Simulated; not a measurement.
Q: At4+, configuration [Xe] 4f14 5d10 6p(up 1, down 1) 6s(up 0.75, down 0.25) (fractional occupations, a model configuration). Method: scalar-relativistic Kohn-Sham, PBE, spin-polarised, spherical densities, finite nucleus; Fermi nuclear charge, rms radius 5.5391 fm; computed with a radial shooting solver on a logarithmic mesh with Libxc functionals. Some entries of the table are withheld. Estimate them.

| orbital | occ. | eigenvalue (hartree) | <r^2> (bohr^2) |
|---|---|---|---|
| 1s up | 1 | -3524.330 | 0.0003253 |
| 1s down | 1 | -3524.329 | 0.0003253 |
| 2s up | 1 | -640.3271 | 0.004911 |
| 2s down | 1 | -640.3267 | 0.004911 |
| 2p up | 3 | -545.0821 | 0.004236 |
| 2p down | 3 | -545.0816 | 0.004236 |
| 3s up | 1 | -157.4707 | 0.03151 |
| 3s down | 1 | -157.4702 | 0.03151 |
| 3p up | 3 | -130.4333 | 0.03294 |
| 3p down | 3 | -130.4328 | 0.03294 |
| 3d up | 5 | -104.0545 | 0.02731 |
| 3d down | 5 | -104.0541 | 0.02731 |
| 4s up | 1 | -38.33035 | 0.1489 |
| 4s down | 1 | -38.32956 | 0.1489 |
| 4p up | 3 | -29.47083 | 0.1713 |
| 4p down | 3 | -29.46994 | 0.1713 |
| 4d up | 5 | -19.58693 | 0.1903 |
| 4d down | 5 | -19.58590 | 0.1903 |
| 4f up | 7 | -8.77446 | 0.2069 |
| 4f down | 7 | -8.77335 | 0.2069 |
| 5s up | 1 | -8.46282 | 0.6951 |
| 5s down | 1 | -8.46085 | 0.6949 |
| 5p up | 3 | -5.90481 | (1) |
| 5p down | 3 | -5.90207 | (2) |
| 5d up | 5 | (3) | 1.397 |
| 5d down | 5 | (4) | 1.391 |
| 6s up | 0.75 | -2.17282 | 3.612 |
| 6s down | 0.25 | -2.15453 | 3.619 |
| 6p up | 1 | -1.58448 | 5.177 |
| 6p down | 1 | -1.56795 | 5.214 |

A: 
(1) 5p up <r^2> (bohr^2): 0.8970
(2) 5p down <r^2> (bohr^2): 0.8959
(3) 5d up eigenvalue (hartree): -3.05060
(4) 5d down eigenvalue (hartree): -3.04394

Timing: the run behind this took 0.31 s of wall time on one thread (processor not recorded).
